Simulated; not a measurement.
Reactions of BH3OS2Si (`OB[SiH]1SS1`).

Isolated molecules relaxed with PBE0-D4/def2-TZVP; ΔE leaves out vibrations. CCSD(T)/CBS is the MP2 limit (def2-TZVPP, def2-QZVPP) plus CCSD(T) − MP2 in def2-TZVPP, frozen cores. This one scheme is used for every species. Functionals use def2-TZVPP. B3LYP here is the variant with VWN-RPA as its local correlation; programs differ in this. Each species was taken in one conformer, which may not be the lowest.

| reaction | ωB97X-V (kJ/mol) | B3LYP-D4 (kJ/mol) | PBE-D4 (kJ/mol) | MP2/CBS(def2) (kJ/mol) |
| --- | --- | --- | --- | --- |
| `OB[SiH]1SS1` + H₂O → `OBO` + `[SiH2]1SS1` | -148 | -146 | -132 | -144 |
| `OB[SiH]1SS1` + `OCF` → `OBOCF` + `[SiH2]1SS1` | -139 | -138 | -121 | -140 |
| `OB[SiH]1SS1` + `OBF` → `OBOBF` + `[SiH2]1SS1` | -118 | -119 | -100 | -120 |
| `OB[SiH]1SS1` + `C=CS` → `C=CSBO` + `[SiH2]1SS1` | -76 | -76 | -70 | -83 |
| `OB[SiH]1SS1` + `OCS` → `OBSCO` + `[SiH2]1SS1` | -93 | -92 | -88 | -99 |
| `OB[SiH]1SS1` + NH₃ → `NBO` + `[SiH2]1SS1` | -125 | -124 | -112 | -126 |

(1) Give the CCSD(T)/CBS values in the same order. (Estimate.)

Largest T1 diagnostic: 0.015, for `OB[SiH]1SS1`.

Results:

(1) The program gave: -142, -138, -118, -77, -93, -122 kJ/mol.

Wall times of runs on species here (3 to 10 atoms): PBE0-D4/def2-TZVPP single point (14 runs), 0.2 to 4.9 s each; PBE0-D4/def2-TZVP vibrational analysis (11 runs), 0.8 s to 2.7 min each. They ran on 2 to 4 threads of various AMD EPYC, Arm Neoverse and Intel Xeon processors (where recorded). Some hosts were shared, and the program was a development build.
